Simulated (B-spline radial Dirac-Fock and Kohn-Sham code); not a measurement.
## Relativistic shifts of the levels of Pa⁷⁺

System: Pa⁷⁺, configuration 1s2 2s2 2p6 3s2 3p6 3d10 4s2 4p6 4d10 4f14 5s2 5p6 5d10 6s2 6p4.

Both columns are ΔSCF binding energies of the configuration average from a radial atomic solver: non-relativistic Hartree-Fock with a point nucleus, and Dirac-Fock with a finite nucleus and the Coulomb interaction alone, averaged over the two j levels with weights 2j+1.

```
shell  Hartree-Fock (eV)  Dirac-Fock (eV)  shift (eV)  shift (%)
   1s            98876.9         113399.0   +14522.08     +14.69
   2s            17315.1          21309.1    +3994.04     +23.07
   2p            16721.9          18092.0    +1370.08      +8.19
   3s             4468.5           5490.9    +1022.41     +22.88
   3p             4179.9           4569.3     +389.36      +9.31
   3d             3646.6           3614.2      -32.41      -0.89
   4s             1220.9           1494.2     +273.32     +22.39
   4p             1087.3           1184.7      +97.38      +8.96
   4d              840.2            825.6      -14.52      -1.73
   4f              497.0            458.6      -38.31      -7.71
   5s              346.2            409.3      +63.08     +18.22
   5d              196.2            188.6       -7.52      -3.83
   6s              116.7            131.2      +14.49     +12.42
   6p              98.92            102.3       +3.39      +3.43
```

Relativity binds 1s, 2s, 2p, 3s, 3p, 4s, 4p, 5s, 6s, 6p more strongly, among those listed most of all 2s in relative terms, and 3d, 4d, 4f, 5d more weakly, because the contracted s and p shells screen the nucleus better.

Values without a named source are computed, but for edge energies of neutral atoms, which are taken from tables.
